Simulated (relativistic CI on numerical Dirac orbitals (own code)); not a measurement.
Radial Dirac CI calculation of Sg XLV.

Command:

```sh
python run_levels.py task.json out
```

Input:

```
atom Sg  Z=106  charge=44  electrons=62
nucleus A=269  rms_radius_fm=5.3700
hamiltonian dirac-coulomb  breit=on  qed=on  c_scale=1
orbitals kli  potential=per-configuration
slater_scale 1
correlation none
mixing on
grid step=0.03 r_max=4.5
scf mixing=0.4 start=thomas-fermi max_iterations=150 tolerance=2e-08 node_fill=0.05
configurations
  [Kr] 4d10 4f14 5s2
  [Kr] 4d10 4f14 5s 5p
end
```

Output:

```
SCF 1: [Kr] 4d10 4f14 5s2
 iter      energy (Ha)   residual   last orbital (Ha)
    1    -39439.573045   5.27e+00    -66.73695
    2    -39634.561887   1.94e+00    -71.43177
    3    -39680.602111   2.03e-01    -73.91411
    4    -39681.345315   1.22e-01    -73.82219
    5    -39681.439418   4.66e-03    -73.54117
    6    -39681.438796   2.16e-03    -73.52447
    7    -39681.439343   1.93e-04    -73.52388
    8    -39681.439353   4.94e-06    -73.52462
    9    -39681.439355   4.21e-07    -73.52462
   10    -39681.439355   7.33e-09    -73.52462
SCF 2: [Kr] 4d10 4f14 5s 5p
 iter      energy (Ha)   residual   last orbital (Ha)
    1    -39430.855074   5.24e+00    -57.45289
    2    -39626.301603   1.96e+00    -61.03362
    3    -39672.741709   2.23e-01    -63.28844
    4    -39673.259203   6.20e-02    -63.11287
    5    -39673.264529   4.30e-03    -62.99832
    6    -39673.264372   9.52e-04    -62.98557
    7    -39673.264527   1.83e-04    -62.98710
    8    -39673.264527   3.03e-06    -62.98767
    9    -39673.264527   1.62e-06    -62.98767
   10    -39673.264527   6.84e-09    -62.98767
orbital energies (Ha): 4s -144.9535  4p1/2 -137.1177  4p3/2 -116.9821  4d3/2 -104.8515  4d5/2 -101.3371  4f5/2 -85.5593  4f7/2 -84.5167  5s -73.5246
configuration averages (Ha): Dirac-Coulomb, Breit, QED
  5s2                         -39681.439355   63.250747   46.240852
  5s 5p                       -39673.264527   63.252892   46.186116
levels: no., configuration, term, J, E (cm-1), weight
   1 5s2                    1S   0                0.0  1.00
   2 5s 5p                  3P*  0           711589.4  1.00
   3 5s 5p                  3P*  1           770922.9  0.71
   4 5s 5p                  3P*  2          2254029.4  1.00
   5 5s 5p                  1P*  1          2365650.2  0.71
lowest total energy -39571.947756 Ha
end: converged
```

Against the reference input this run has: nuclear radius 5.37 fm, grid step 0.03, start potential thomas-fermi. The reference run ends at -39562.100110 Ha with Breit and QED terms. With a changed speed of light or nuclear radius the levels are not those of the real ion, and the QED model is not rescaled.
